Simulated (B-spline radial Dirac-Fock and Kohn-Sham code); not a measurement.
In the model described below, an M5 (3d5/2) vacancy in californium as Cf³⁺, [Rn] 5f9, inside a Watson sphere of charge -3 and radius 2.2 Å (a model of the Madelung potential; inside it an electron's potential energy is raised by 19.6 eV), lives for 0.15 fs, which corresponds to a natural width of 4.42 eV. Out of 1000 such holes, about 58 decay by emitting a photon and the rest by ordinary Auger emission. The strongest X-ray line is Mα1 (M5-N7) at 3727.0 eV, with 86 % of the radiative rate. The strongest electron group is M5-N6N7 near 3129 eV, with 18 % of the non-radiative rate.

Model: independent-particle radiative and Coulomb Auger rates from relativistic LDA hole-state orbitals, with Dirac-Fock energies. Program: a radial atomic solver.

Values without a named source are computed, but for edge energies of neutral atoms, which are taken from tables.
